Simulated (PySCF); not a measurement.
Several orderings of computed values.

Each SMILES stands for a single optimised conformer of the isolated species, non-relativistic unless stated; the electronic structure was computed with PySCF and density fitting.

Dipoles, sizes and rotational constants follow the conformer. The torsions of the flexible species, by atom-mapped SMILES:
- `[CH2:1]=[CH:2][CH2:3][C@H:4]([CH3:5])[C:6]#[C:7][C:8]#[C:9][C:10]#[N:11]`: C1–C2–C3–C4 117°, C2–C3–C4–C5 -174°
- `[O:1]=[CH:2][C:3]#[C:4][Si@H:5]([SiH3:6])[SiH2:7][SiH3:8]`: C4–Si5–Si7–Si8 12°
- `[CH3:1][CH2:2][c:3]1[cH:4][p:5][c:6]([C:7]#[N:8])[s:9]1`: C1–C2–C3–C4 92°
- `[CH2:1]=[CH:2][C@@H:3]([CH3:4])[C:5](=[CH2:6])[CH:7]([F:8])[F:9]`: C1–C2–C3–C4 120°, C2–C3–C5–C6 -107°, C3–C5–C7–F8 -174°
- `[CH2:1]=[N:2][c:3]1[cH:4][cH:5][cH:6][c:7]([C:8]#[C:9][CH3:10])[cH:11]1`: C1–N2–C3–C4 137°
- `[cH:1]1[cH:2][cH:3][c:4](-[c:5]2[cH:6][n:7][n:8][n:9][cH:10]2)[cH:11][cH:12]1`: C3–C4–C5–C6 143°

The conformers of `C[C@H]1C(=O)CC(F)(F)C1=O`, `N#C[C@@H]1CCC[C@@H](Cl)CC1`, `N[SiH2][C@@H]1CCC[C@H]1F` and `CC[Si@@]1(N)COC[SiH2]N1` aren't listed.

(1) Rank by HOMO–LUMO gap, highest first (PBE0/pcSseg-1 at GFN2-xTB geometries).
A. `[C@@H](CC=C)(C)C#CC#CC#N`
B. `C[C@H]1C(=O)CC(F)(F)C1=O`
C. `O=CC#C[Si@H]([SiH3])[SiH2][SiH3]`
D. `N[SiH2][C@@H]1CCC[C@H]1F`
E. `N#C[C@@H]1CCC[C@@H](Cl)CC1`

(2) Rank by HOMO energy, lowest first (PBE0/pcSseg-1 at GFN2-xTB geometries).
A. `CCc1cpc(C#N)s1`
B. `C(#Cc1cccc(N=C)c1)C`
C. `C=C[C@@H](C)C(=C)C(F)F`
D. `C1C([C@@H](C(C1(F)F)=O)C)=O`
E. `CC[Si@@]1(N)COC[SiH2]N1`
F. `N#C[C@@H]1CCC[C@@H](Cl)CC1`
G. `N[SiH2][C@@H]1CCC[C@H]1F`

(3) Rank by smallest rotational constant, highest first (GFN2-xTB).
A. `C=CC[C@H](C)C#CC#CC#N`
B. `O=CC#C[Si@H]([SiH3])[SiH2][SiH3]`
C. `C=Nc1cccc(C#CC)c1`
D. `N#Cc1pcc(CC)s1`
E. `[CH2]C1=C(F)C1=C` [radical]
F. `C1=C[P-]C=P1`
G. `C=C[C@@H](C)C(=C)C(F)F`

(4) Give the two extremes of that set in cm⁻¹.

(5) Rank by dipole moment, highest first (PBE0/pcSseg-1 at GFN2-xTB geometries).
A. `O=CC#C[Si@H]([SiH3])[SiH2][SiH3]`
B. `c1ccc(-c2cnnnc2)cc1`
C. `C(c1sc(C#N)pc1)C`
D. `C=C[C@@H](C)C(=C)C(F)F`
E. `C=NC1=CC=CC(C#CC)=C1`
F. `C=CC[C@H](C)C#CC#CC#N`

(6) By how much do the two ends of that ranking differ?

Results:

(1) E (9.19 eV), D (7.99 eV), B (5.90 eV), C (5.74 eV), A (5.59 eV).

(2) F (-8.55 eV), D (-7.89 eV), C (-7.77 eV), A (-7.31 eV), G (-7.17 eV), B (-6.43 eV), E (-6.26 eV).

(3) F (2.239 GHz), E (1.991 GHz), G (0.939 GHz), D (0.640 GHz), C (0.480 GHz), B (0.409 GHz), A (0.318 GHz).

(4) `C=CC[C@H](C)C#CC#CC#N`: 0.0106 cm⁻¹; `c1c[p-]cp1`: 0.0747 cm⁻¹.

(5) F (6.54 D), B (6.32 D), C (6.17 D), A (2.99 D), D (2.37 D), E (1.91 D).

(6) By 4.63 D, between `C=CC[C@H](C)C#CC#CC#N` and `C=Nc1cccc(C#CC)c1`.

Cost: 12 timed runs behind this (inputs of 8 to 23 atoms) took 5.1 s to 2.6 min of wall time each (median 72 s), on one thread of various AMD EPYC, Arm Neoverse and Intel Xeon processors (where recorded). Some hosts were shared with other jobs, which can slow a run.
